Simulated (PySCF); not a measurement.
An unknown is described by computed data only.

Formula: C7H20GaN.

- Polarisability: 126.8 au [PBE0/def2-SVPD]
- 1H NMR: chemical shifts (computed TMS as zero) by class: 2.43 (3 H), 1.43 (2 H), 1.08 (9 H), 0.17 (6 H) ppm [GIAO B3LYP/pcSseg-1 (pcSseg-2 on Ga)]
- 13C NMR: chemical shifts (computed TMS as zero) by class: 28.5 (1 C), 13.4 (3 C), 1.8 (3 C) ppm [GIAO B3LYP/pcSseg-1 (pcSseg-2 on Ga)]
- XPS: C1s 288.8 (×3), C1s 289.9 (×3), C1s 292.3, N1s 406.4 eV [ΔSCF SCAN, pcX-2 on the ionised atom, pcseg-1 elsewhere, spin-free X2C]
- UV, strongest line: among the 15 lowest singlet transitions: S4 at 5.98 eV (207 nm, f = 0.021) [TDDFT PBE0/def2-SVPD]
- Rotational structure: rotational constants A, B, C: 1.148, 0.844, 0.810 GHz [PBE0-D3(BJ)/def2-SVP]

Gas-phase values; electronic properties from PySCF, density fitting. Levels stand in brackets. The structure is a single PBE0-D3(BJ)/def2-SVP conformer in the gas phase; no vibrational or solvent corrections. Relativistic effects, spin–orbit coupling among them, are left out (core-ionisation runs apart) although an element past zinc is present. NMR values are class means; diastereotopic atoms form classes of their own.

Question: Give a SMILES that accounts for the data.

Answer: 7 carbons fall into 3 classes; from least to most shielded: carbon bonded to N and 3 H (28.5 ppm), carbon bonded to C and 3 H (13.4 ppm, 3 C), carbon bonded to C, Ga and 2 H (1.8 ppm, 3 C, up to 2.3 ppm apart in this geometry). Hydrogen classes from least to most shielded: 3 H on a carbon bonded to N and 3 H (2.43 ppm), 2 H on a nitrogen bonded to C, Ga and 2 H (1.43 ppm), 9 H on 3 like atoms (carbon bonded to C and 3 H) (1.08 ppm, a mean of values up to 1.2 ppm apart in this geometry), 6 H on 3 like atoms (carbon bonded to C, Ga and 2 H) (0.17 ppm). The core levels belong to: C1s 288.8 eV, carbon bonded to C, Ga and 2 H; C1s 289.9 eV, carbon bonded to C and 3 H; C1s 292.3 eV, carbon bonded to N and 3 H; N1s 406.4 eV, nitrogen bonded to C, Ga and 2 H. One atom of each topological class was ionised and stands for its class. No core level of Ga was computed. The optimised geometry has point group C1 and is an asymmetric top. Structure: Ga(NH2Me)Et3 (`C[CH2][Ga]([CH2]C)([CH2]C)<-[NH2]C`). The assignments are read from this structure; whether some other isomer fits the data as well wasn't checked. NMR values of atoms bound to Ga lack the spin–orbit term that these neighbours bring.

Run times: 4 timed runs behind this (inputs of 29 atoms) took 67 s to 7.2 min of wall time each, on 2 threads of Intel Xeon Platinum 8259CL. Among them: B3LYP/pcSseg-1 Ga:pcSseg-2 NMR shielding, 67 s; TDDFT PBE0/def2-SVPD, 2.4 min; PBE0-D3(BJ)/def2-SVP geometry optimisation, 7.2 min. This isn't a like-for-like benchmark. The hosts were shared with other jobs, which can slow a run.
